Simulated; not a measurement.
Input (r2SCAN/def2-TZVPD):

Input:
```yaml
crystal:
  periodic: [false, false, false]
  atoms:
    - {symbol: Li, position_ang: [-0.00000000, -0.00000000, -3.55343741]}
    - {symbol: Cs, position_ang: [0.00000000, 0.00000000, 0.19382386]}
basis:
  gaussian:
    orbitals: def2-TZVPD
hamiltonian:
  xc: {name: r2SCAN}
output: {forces: true}
```

Output:

```
Functional definition: r2SCAN
integrals: 0.03 GiB planned
474 factors; their error is unknown
mean field: 0.14 GiB planned
mean field evaluation 1: about -752.0356 eV, gradient 6.1e0 eV
mean field evaluation 2: about -751.5045 eV, gradient 1.1e1 eV
mean field evaluation 4: about -752.3264 eV, gradient 4.0e-1 eV
mean field evaluation 8: about -752.3258 eV, gradient 3.6e-3 eV
mean field evaluation 16: about -748.8102 eV, gradient 1.1e1 eV
mean field -752.32578653 eV, -27.6474627102 hartree, gradient 5.8e-5 eV, S^2 0.000000; 1 other end points of the search recorded, 0 dependent functions left out
the calculation of the forces begins
reference -752.32579984 eV, -27.6474631994 hartree; 6, 6 occupied and 43, 43 virtual orbitals, 474 factors
Total energy: -752.32579984 eV, -27.6474631994 hartree
Atom 0 at    -0.000000    -0.000000    -3.553437 Å, force     0.000000     0.000000    -0.042433 eV/Å
Atom 1 at     0.000000     0.000000     0.193824 Å, force    -0.000000    -0.000000     0.042433 eV/Å
Dipole moment:    -0.000000    -0.000000     1.102714 e Å
```
